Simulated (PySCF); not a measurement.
# U⁸⁷⁺: ionisation energy

U⁸⁷⁺ [He] 2s2 2p1 (2P) → U⁸⁸⁺ [He] 2s2 (1S), as a difference of total energies. All numbers are calculated (PySCF 2.14, the non-relativistic Hamiltonian (point nucleus), in an uncontracted even-tempered set (17 s from 75 bohr⁻², ratio 2.2; 10 p from 97 bohr⁻², ratio 2.2; 5 d from 360 bohr⁻², ratio 2.4; 5 f from 530 bohr⁻², ratio 2.4; 4 g from 800 bohr⁻², ratio 2.4)). Correlated levels: nothing frozen; virtual orbitals above 40 to 60 times the deepest correlated orbital energy dropped. The calculations carry no spin-orbit coupling.

```csv
method,ionisation energy (eV)
UHF,26903.1
PBE,26904.5
PBE0,26904.4
r2SCAN,26908.0
TPSSh,26907.6
r2SCANh,26907.6
MP2 (all electrons),26898.4
```

Q: Estimate what SCS-MP2 (all electrons) gives.

A: 26897.2 eV, closest to MP2 (all electrons) among the rows shown.

Q: Estimate what LDA gives.

A: 26889.6 eV, closest to MP2 (all electrons) among the rows shown.

A first-order spin-orbit estimate (lowest level to lowest level, LS coupling) adds 1495.8 eV.

The gap to the reference is mostly relativistic.

First order in ζ underestimates the shift of j = l − 1/2 levels at high Z.

For comparison: 31640 ± 250 eV (theoretical estimate listed by NIST; NIST Atomic Spectra Database, ionization energies).
